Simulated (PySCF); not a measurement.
Al2(mu-OH)2(Br)4 (Al₂Br₄H₂O₂), SMILES [OH][Al]([Br])[Br].[OH][Al]([Br])[Br] (of the two monomers; the molecule is their bridged dimer), neutral, multiplicity 1. Atoms are numbered in the order given.

```xyz
10

Al     0.0000     0.0000     1.4184
Al     0.0000     0.0000    -1.4184
O      1.1845     0.0000     0.0000
H      2.1479     0.0000     0.0000
Br     0.0000    -1.9479     2.5609
Br     0.0000     1.9479     2.5609
O     -1.1845     0.0000     0.0000
H     -2.1479     0.0000     0.0000
Br     0.0000    -1.9479    -2.5609
Br     0.0000     1.9479    -2.5609
```

Geometry: B3LYP-D3(BJ)/def2-SVP. A frequency run showed that this geometry is not a minimum. The isomer is the one that the SMILES or the coordinates give; other isomers of the formula were not compared. The values are those of a single conformer.

Computed with IEF-PCM-M06-2X/def2-SVP in PySCF.

The values are the electrostatic part of the solvation free energy, E(continuum) − E(gas) at the gas-phase geometry, in a cavity of scaled van der Waals radii (PySCF's table); cavitation and dispersion terms are not included. A continuum can't describe solvent molecules that bind to the metal. In vacuum the orbital gap is 9.42 eV. The dipole moment in vacuum is 0.00 D.

```tsv
solvent	ε	ΔG(elec) (kcal/mol)	dipole (D)	gap (eV)
water	78.36	-15.8	0.00	10.00
N,N-dimethylformamide	37.22	-15.4	0.00	9.99
n-hexane	1.88	-5.7	0.00	9.65
```
